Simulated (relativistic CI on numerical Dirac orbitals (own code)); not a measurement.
## Radial parameters of Bh⁹⁵⁺

Method of calculation: Dirac-Coulomb-Breit CI, KLI orbitals optimised for each configuration, a model potential for QED, unscaled Slater integrals (own radial code, finite nucleus).

Slater integrals F^k, G^k are unscaled and averaged over j, outside the closed core [Ne]; ζ comes from projecting the Hamiltonian with its Breit term on Σ l·s of the shell.

- 3s.3p: G^1(3s,3p) = 1.0957e+06, ζ(3p) = 1.2712e+07 cm⁻¹; <r>(3s) = 0.1084, <r^2>(3s) = 0.01361, <r>(3p) = 0.112, <r^2>(3p) = 0.01473 (bohr units).
- 3p2: F^2(3p,3p) = 838470, ζ(3p) = 1.2716e+07 cm⁻¹; <r>(3p) = 0.112, <r^2>(3p) = 0.01474 (bohr units).
- 3s.3d: G^2(3s,3d) = 757960, ζ(3d) = 1.4527e+06 cm⁻¹; <r>(3s) = 0.1085, <r^2>(3s) = 0.01361, <r>(3d) = 0.1025, <r^2>(3d) = 0.01213 (bohr units).

Averages of the first 10 configurations, taken without configuration mixing, which lowers the lowest level and can move excited configurations by several eV; other configurations of the list can lie among them:

```csv
Configuration,Parity,States,Average energy above the lowest level (eV)
3s2,even,1,4.9
3s.3p,odd,12,1857.3
3p2,even,15,3748.6
3s.3d,even,20,3240.8
3d2,even,45,6496.4
3p.3d,odd,60,5115.3
3p.4s,odd,12,10173.2
3s.4s,even,4,8290.5
3d.4s,even,20,11538.7
3s.4p,odd,12,9056.0
```

Time and hardware: the calculation behind this needed 0.74 s of wall time on one thread (processor not recorded).
